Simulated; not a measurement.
Results of a calculation; reference values are marked as such.
All-electron atom: the europium ion Eu18+ in [Kr] 4d9.

Code: a radial shooting solver on a logarithmic mesh with Libxc functionals. Model: Dirac Kohn-Sham, RPBE, spin-unpolarised, spherical densities, point nucleus; open shells fill j = l - 1/2 first.

Energy parts (hartree):
total: -10739.6293
kinetic: 11689.6709
electron-nucleus: -25608.5359
Hartree: 3406.7337
exchange-correlation: -227.4980

Orbitals (lengths in bohr, moments of r in powers of bohr; <r^-3> diverges for s and p1/2; r(max) is where P^2 peaks):
orbital,occ.,eigenvalue (hartree),r(max),<r^4>,<r^-3>,small-component weight
1s1/2,2,-1792.112,0.01419,1.225e-06,-,5.50e-02
2s1/2,2,-307.7549,0.08071,0.0001955,-,1.21e-02
2p1/2,2,-292.7387,0.06108,0.0001213,-,1.22e-02
2p3/2,4,-268.9316,0.06681,0.0001579,9382,1.13e-02
3s1/2,2,-80.44702,0.2289,0.007568,-,3.83e-03
3p1/2,2,-73.98488,0.2161,0.006900,-,3.77e-03
3p3/2,4,-69.11275,0.2282,0.008383,1983,3.53e-03
3d3/2,4,-57.96216,0.1818,0.006095,331.5,3.41e-03
3d5/2,6,-56.90306,0.1852,0.006472,295.9,3.34e-03
4s1/2,2,-27.99210,0.5188,0.1592,-,1.32e-03
4p1/2,2,-25.43535,0.5216,0.1734,-,1.25e-03
4p3/2,4,-24.23405,0.5448,0.2037,494.2,1.18e-03
4d3/2,4,-19.98338,0.5450,0.2410,74.92,1.05e-03
4d5/2,5,-19.74769,0.5519,0.2522,66.50,1.03e-03
5s1/2,0,-13.48505,1.038,2.010,-,5.24e-04
5p1/2,0,-12.46089,1.074,2.329,-,4.96e-04
5p3/2,0,-12.07880,1.111,2.623,159.2,4.76e-04

The highest occupied level is 4d5/2 at -537.36 eV. Summed over all electrons, <r^2> = 7.742 bohr^2, which gives a Langevin (diamagnetic) susceptibility term of -6.13 x 10^-6 cm^3/mol. The density falls to 0.001 e/bohr^3 at r = 1.58 bohr.

The run behind this took 0.16 s (wall time) on one thread (processor not recorded).
